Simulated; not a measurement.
Species: the nobelium ion No31+. Configuration: [Xe] 4f14 5d3 (the NIST ground configuration).

Calculated with a radial shooting solver on a logarithmic mesh with Libxc functionals: non-relativistic Kohn-Sham, TPSS, spin-polarised, spherical densities, point nucleus; open shells are filled with parallel spins first (spin-orbit coupling, left out, can overturn this in heavy ions); meta-GGA in the generalised Kohn-Sham scheme; relativity is left out, which matters for an element this heavy.

Energy parts (eV):
part                       energy
total                  -881139.96
kinetic                 881018.62
electron-nucleus      -2023994.48
Hartree                 274820.83
exchange-correlation    -12984.93

Orbitals (lengths in bohr, moments of r in powers of bohr; r(max) is where P^2 peaks):
\begin{tabular}{lrrrrrr}
orbital & occ. & eigenvalue (eV) & <r^4> & <1/r> & r(max) & <r^2> \\ \hline
1s down & 1 & -125443.9 & 2.160e-07 & 101.5 & 0.009839 & 0.0002930 \\
1s up & 1 & -125443.9 & 2.160e-07 & 101.5 & 0.009839 & 0.0002930 \\
2s up & 1 & -22968.27 & 0.00003321 & 24.17 & 0.05307 & 0.004463 \\
2s down & 1 & -22966.95 & 0.00003321 & 24.17 & 0.05307 & 0.004463 \\
2p up & 3 & -22322.35 & 0.00002047 & 24.21 & 0.04103 & 0.003269 \\
2p down & 3 & -22321.36 & 0.00002047 & 24.21 & 0.04103 & 0.003269 \\
3s up & 1 & -6650.491 & 0.001028 & 9.620 & 0.1424 & 0.02640 \\
3s down & 1 & -6650.011 & 0.001028 & 9.621 & 0.1424 & 0.02640 \\
3p up & 3 & -6329.172 & 0.0008825 & 9.588 & 0.1331 & 0.02396 \\
3p down & 3 & -6328.687 & 0.0008822 & 9.589 & 0.1331 & 0.02396 \\
3d up & 5 & -5732.118 & 0.0005500 & 9.550 & 0.1033 & 0.01795 \\
3d down & 5 & -5731.213 & 0.0005500 & 9.549 & 0.1033 & 0.01795 \\
4s up & 1 & -2401.878 & 0.01782 & 4.485 & 0.3051 & 0.1127 \\
4s down & 1 & -2401.359 & 0.01779 & 4.485 & 0.3052 & 0.1127 \\
4p up & 3 & -2247.558 & 0.01783 & 4.417 & 0.3008 & 0.1117 \\
4p down & 3 & -2246.864 & 0.01779 & 4.416 & 0.3009 & 0.1116 \\
4d up & 5 & -1959.843 & 0.01725 & 4.287 & 0.2867 & 0.1073 \\
4d down & 5 & -1958.766 & 0.01721 & 4.287 & 0.2868 & 0.1073 \\
4f up & 7 & -1559.460 & 0.01451 & 4.099 & 0.2374 & 0.09337 \\
4f down & 7 & -1558.247 & 0.01445 & 4.100 & 0.2374 & 0.09322 \\
5s up & 1 & -1139.229 & 0.2070 & 2.324 & 0.5896 & 0.3926 \\
5s down & 1 & -1132.899 & 0.2072 & 2.327 & 0.5890 & 0.3925 \\
5p up & 3 & -1070.248 & 0.2241 & 2.265 & 0.5976 & 0.4069 \\
5p down & 3 & -1063.933 & 0.2246 & 2.267 & 0.5970 & 0.4070 \\
5d up & 3 & -944.8477 & 0.2619 & 2.149 & 0.6120 & 0.4357 \\
5d down & 0 & -938.6523 & 0.2631 & 2.149 & 0.6118 & 0.4364 \\
6s up & 0 & -664.3409 & 1.494 & 1.405 & 1.014 & 1.067 \\
6s down & 0 & -661.8437 & 1.504 & 1.402 & 1.016 & 1.071 \\
6p up & 0 & -630.7007 & 1.656 & 1.368 & 1.039 & 1.121 \\
6p down & 0 & -628.2936 & 1.666 & 1.366 & 1.041 & 1.125 \\
\end{tabular}

The highest occupied level is 5d up at -944.85 eV. Virial ratio -V/T = 2.00014.

The run behind this took 0.29 s on one thread (processor not recorded).
